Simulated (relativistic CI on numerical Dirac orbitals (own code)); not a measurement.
## Energy levels of Ts⁴⁴⁺

Calculated at this level of theory: Dirac-Coulomb-Breit CI, KLI orbitals optimised for each configuration, a model potential for QED, unscaled Slater integrals (own radial code, finite nucleus).

Configuration list (outside the closed core [Kr] 4d10 4f14): 5s²5p⁶5d⁵, 5s²5p⁶5d⁴5f, 5s²5p⁵5d⁶, 5s²5p⁶5d³5f6s, 5s²5p⁶5d⁴6p, 5s²5p⁶5d³6s6p, 5s²5p⁶5d³6s², 5s²5p⁶5d²5f6s², 5s²5p⁶5d²6s²6p, 5p⁶5d⁷, 5p⁵5d⁸. Double excitations out of closed p, d and f shells are left out; levels of such configurations are missing from the list, as are those of other unlisted configurations, and high levels can miss mixing partners.

The lowest level is 5s²5p⁶5d⁵ ²D5/2, with 28 % of that term; Hund's rules for 5s²5p⁶5d⁵ give ⁶S with J = 5/2, of which the calculation keeps J, while another term leads.

```csv
No.,Configuration,Term,J,E (eV),%,Next component (%),jj configuration (%)
1,5s²5p⁶5d⁵,²D,5/2,0.000,28,22 ⁴P,5d5/2 (99)
2,5s²5p⁶5d⁵,⁶S,5/2,46.330,30,24 ⁴P,5d3/2^3 5d5/2^2 (99)
3,5s²5p⁶5d⁵,⁴G,7/2,50.698,29,26 ²F,5d3/2^3 5d5/2^2 (100)
4,5s²5p⁶5d⁵,⁴D,3/2,51.285,37,26 ⁴P,5d3/2^3 5d5/2^2 (100)
5,5s²5p⁶5d⁵,²H,11/2,51.662,47,28 ⁴G,5d3/2^3 5d5/2^2 (100)
6,5s²5p⁶5d⁵,²G,9/2,53.549,37,23 ⁴F,5d3/2^3 5d5/2^2 (99)
7,5s²5p⁶5d⁵,²D,5/2,54.990,41,22 ²F,5d3/2^3 5d5/2^2 (99)
8,5s²5p⁶5d⁵,²F,7/2,56.464,40,38 ²G,5d3/2^3 5d5/2^2 (100)
9,5s²5p⁶5d⁵,²S,1/2,56.697,37,33 ⁴P,5d3/2^3 5d5/2^2 (98)
10,5s²5p⁶5d⁵,²D,3/2,63.368,67,16 ⁴F,5d3/2^3 5d5/2^2 (98)
11,5s²5p⁶5d⁵,⁶S,5/2,96.433,40,25 ⁴G,5d3/2^2 5d5/2^3 (98)
12,5s²5p⁶5d⁵,⁴D,7/2,100.074,52,43 ⁴G,5d3/2^2 5d5/2^3 (100)
13,5s²5p⁶5d⁵,⁴G,11/2,100.630,51,48 ²I,5d3/2^2 5d5/2^3 (100)
14,5s²5p⁶5d⁵,⁴G,9/2,101.204,66,34 ²G,5d3/2^2 5d5/2^3 (99)
15,5s²5p⁶5d⁵,⁴D,1/2,102.625,79,19 ²S,5d3/2^2 5d5/2^3 (99)
16,5s²5p⁶5d⁵,²I,13/2,102.972,100,,5d3/2^2 5d5/2^3 (100)
17,5s²5p⁶5d⁵,⁴P,3/2,103.325,54,36 ⁴F,5d3/2^2 5d5/2^3 (99)
18,5s²5p⁶5d⁵,²F,5/2,103.747,42,34 ⁴D,5d3/2^2 5d5/2^3 (99)
19,5s²5p⁶5d⁵,²H,9/2,106.012,53,47 ⁴F,5d3/2^2 5d5/2^3 (100)
20,5s²5p⁶5d⁵,²G,7/2,106.935,61,36 ²F,5d3/2^2 5d5/2^3 (100)
21,5s²5p⁶5d⁵,⁴F,5/2,107.239,66,26 ²D,5d3/2^2 5d5/2^3 (100)
22,5s²5p⁶5d⁵,²D,3/2,107.484,81,18 ⁴D,5d3/2^2 5d5/2^3 (98)
23,5s²5p⁶5d⁵,⁴P,1/2,109.747,51,45 ²P,5d3/2^2 5d5/2^3 (96)
24,5s²5p⁶5d⁵,²G,7/2,110.105,49,31 ²F,5d3/2^2 5d5/2^3 (99)
25,5s²5p⁶5d⁵,²G,9/2,113.358,82,9 ²H,5d3/2^2 5d5/2^3 (100)
26,5s²5p⁶5d⁵,²P,3/2,118.484,74,23 ²D,5d3/2^2 5d5/2^3 (99)
27,5s²5p⁶5d⁵,²D,5/2,120.323,83,9 ²F,5d3/2^2 5d5/2^3 (99)
28,5s²5p⁶5d⁵,⁴P,5/2,150.972,33,25 ²F,5d3/2 5d5/2^4 (99)
29,5s²5p⁶5d⁵,²F,7/2,154.761,28,26 ⁴F,5d3/2 5d5/2^4 (100)
30,5s²5p⁶5d⁵,⁴D,3/2,155.551,33,26 ²D,5d3/2 5d5/2^4 (100)
31,5s²5p⁶5d⁵,²H,11/2,155.748,53,27 ²I,5d3/2 5d5/2^4 (100)
32,5s²5p⁶5d⁵,²G,9/2,157.966,48,21 ⁴F,5d3/2 5d5/2^4 (99)
33,5s²5p⁶5d⁵,²D,5/2,159.643,54,23 ²F,5d3/2 5d5/2^4 (99)
34,5s²5p⁶5d⁵,²G,7/2,160.812,47,38 ²F,5d3/2 5d5/2^4 (99)
35,5s²5p⁶5d⁵,²S,1/2,162.742,40,38 ²P,5d3/2 5d5/2^4 (98)
36,5s²5p⁶5d⁵,²D,3/2,169.014,73,15 ²P,5d3/2 5d5/2^4 (99)
37,5s²5p⁶5d⁵,²D,5/2,208.643,34,24 ²F,5d5/2^5 (99)
38,5d⁴(3P)5f,⁴G°,5/2,224.881,28,23 ²F°,5d3/2^4 5f5/2 (95)
39,5p⁵5d⁶(3F),⁴G°,11/2,231.390,44,28 ⁶F°,5p3/2^3 5d5/2^2 (97)
40,5p⁵5d⁶(3P),⁴D°,7/2,233.033,28,20 ²F°,5p3/2^3 5d5/2^2 (79)
41,5p⁵5d⁶(1D),²D°,5/2,233.984,31,23 ⁴P°,5p3/2^3 5d5/2^2 (97)
42,5p⁵5d⁶(3F),⁴F°,9/2,235.800,39,25 ²G°,5p3/2^3 5d5/2^2 (97)
43,5p⁵5d⁶(1D),²P°,1/2,239.287,42,21 ⁴D°,5p3/2^3 5d5/2^2 (97)
44,5p⁵5d⁶(3P),⁴D°,7/2,243.022,31,22 ²F°,5p3/2^3 5d5/2^2 (81)
45,5p⁵5d⁶(1S),²P°,3/2,247.299,34,19 ⁴P°,5p3/2^3 5d5/2^2 (93)
```

Energies count from the lowest computed level; ° marks odd parity. Percentages are summed over parent terms; the parents shown are those of the largest component, closed shells are left out there. Filled j subshells are mostly left out of the jj labels.

The mean weight of the leading LS term, summed over parents, in these 45 levels is 49 %, and that of the leading jj configuration (from the same eigenvectors) 98 %, so jj coupling describes them better and the LS labels are nominal.

At this charge energies of transitions that change n are usually good to better than 1 %, and those within a shell (Δn = 0) to a few per cent.

LS names give the leading component of a level, which can be under half, so a name can repeat, a term be missing and a line seem to break the LS rules.

The run behind this took 1.7 s of wall time on one thread of Intel Xeon Platinum 8375C (Ice Lake). The host was shared with other jobs, which can slow a run.
